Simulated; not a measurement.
Molecule: CrH, net charge 0, sextet state. The spin state was set by rule; other spins were not relaxed. 
Structure (B3LYP-D3(BJ)/def2-TZVP minimum search):
```
Cr
H 1 1.6625
```
Charge 0, spin multiplicity 6.

Quantity: vertical electron affinity (to the septet state of charge -1; a negative value means that the extra electron is unbound and the number depends on the basis; each state is the SCF solution reached for its spin; for the sextet T1 is 0.148), in eV. Cores are frozen in the correlated levels unless marked. Open shells are spin-unrestricted. Spin-orbit coupling is left out. The frozen core is the preceding noble-gas configuration, with the filled d and f shells of earlier blocks. Non-relativistic. Anions need diffuse functions: def2-D sets add few. 

```json
[
 {"level": "SVWN5/def2-TZVPD", "program": "unnamed code", "vertical electron affinity (eV)": "___"},
 {"level": "PBE/def2-TZVPD", "program": "unnamed code", "vertical electron affinity (eV)": "0.29"},
 {"level": "B3LYP/def2-TZVPD", "program": "unnamed code", "vertical electron affinity (eV)": "___"},
 {"level": "PBE0/def2-TZVPD", "program": "unnamed code", "vertical electron affinity (eV)": "___"},
 {"level": "BHLYP/def2-TZVPD", "program": "unnamed code", "vertical electron affinity (eV)": "0.10"},
 {"level": "wB97X/def2-TZVPD", "program": "unnamed code", "vertical electron affinity (eV)": "0.11"},
 {"level": "CCSD/def2-SVPD", "program": "unnamed code", "vertical electron affinity (eV)": "0.09"},
 {"level": "CCSD/def2-TZVPPD", "program": "unnamed code", "vertical electron affinity (eV)": "0.29"},
 {"level": "CCSD/def2-QZVPPD", "program": "unnamed code", "vertical electron affinity (eV)": "0.32"}
]
```

### Question
Some entries are withheld; supply them.

### Answer

- SVWN5/def2-TZVPD, vertical electron affinity (eV): 0.42
- B3LYP/def2-TZVPD, vertical electron affinity (eV): 0.25
- PBE0/def2-TZVPD, vertical electron affinity (eV): 0.28
